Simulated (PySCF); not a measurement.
**Successive ionisation energies of berkelium**

Calculated with PySCF 2.14, two-component X2C-1e (Gaussian nucleus, no Breit or QED terms), each ion in its own even-tempered basis; GMP2 freezes the deep shells of the larger ions and drops the highest virtual spinors; eV.

| ion | configuration | GHF (screened spin-orbit) | GMP2 (screened spin-orbit) | NIST | kind |
| --- | --- | --- | --- | --- | --- |
| Bk⁵¹⁺ | [Kr] 4d10 | 3079.8 | 3080.3 | 3080 ± 4 | theoretical |
| Bk⁵²⁺ | [Kr] 4d9 | 3152.8 | 3153.3 | 3154 ± 4 | theoretical |
| Bk⁵³⁺ | [Kr] 4d8 | 3231.9 | 3232.2 | 3232 ± 5 | theoretical |
| Bk⁵⁴⁺ | [Kr] 4d7 | 3313.6 | 3313.5 | 3315 ± 5 | theoretical |
| Bk⁵⁵⁺ | [Kr] 4d6 | 3393.1 | 3392.8 | 3393 ± 5 | theoretical |
| Bk⁵⁶⁺ | [Kr] 4d5 | 3469.0 | 3468.7 | 3469 ± 5 | theoretical |
| Bk⁵⁷⁺ | [Kr] 4d4 | 3631.2 | 3631.6 | 3630 ± 6 | theoretical |
| Bk⁵⁸⁺ | [Kr] 4d3 | 3710.4 | 3710.8 | 3709 ± 6 | theoretical |
| Bk⁵⁹⁺ | [Kr] 4d2 | 3796.3 | 3796.3 | 3797 ± 7 | theoretical |
| Bk⁶⁰⁺ | [Kr] 4d1 | 3876.5 | 3876.4 | 3877 ± 10 | theoretical |
| Bk⁶¹⁺ | [Kr] | 4192.3 | 4193.7 | 4202 ± 12 | theoretical |
| Bk⁶²⁺ | [Ar] 3d10 4s2 4p5 | 4272.7 | 4274.1 | 4281 ± 15 | theoretical |
